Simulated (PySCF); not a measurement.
Method: B3LYP-D3(BJ)/def2-TZVP // BP86-D3(BJ)/def2-SVP run with PySCF. All species are isolated molecules in the gas phase. B3LYP has the VWN-RPA correlation part, as in Gaussian. 

Reference species: [Zr(Cl)4] (neutral, multiplicity 1).

The HOMO–LUMO gap is 6.45 eV and the HOMO comes out as -9.43 eV.

Changed species: [Zr(Cl)(CH3)3] (3 of 4 Cl replaced by CH3; the reference has 0 of 4 Cl replaced by CH3).

Task: What does the change do to the HOMO–LUMO gap and HOMO?

Result: the HOMO–LUMO gap drops by 0.62 eV, to 5.83 eV; the HOMO rises by 1.85 eV, to -7.58 eV.
